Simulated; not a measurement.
Values are calculated unless marked as measured or tabulated.
Ionisation of neutral berkelium, [Rn] 5f9 7s2, to Bk+, [Rn] 5f9 7s1, under several functionals. Scalar-relativistic Kohn-Sham, spin-polarised, spherical densities, finite nucleus; open shells are filled with parallel spins first (spin-orbit coupling, left out, can overturn this in heavy ions); a radial shooting solver on a logarithmic mesh with Libxc functionals. Known Delta-SCF values: B86b exchange with PBE correlation 6.149 eV. What does exchange-only B88 give, and what is its highest occupied eigenvalue?

Answer. 5.419 eV by Delta-SCF; the 5f eigenvalue is -0.835 eV. NIST: 6.198 eV (measured).

Run times: 22 timed runs behind this needed 0.32 to 0.47 s of wall time each (median 0.36 s), on one thread of Arm Neoverse V2. The hosts were shared with other jobs, which can slow a run.
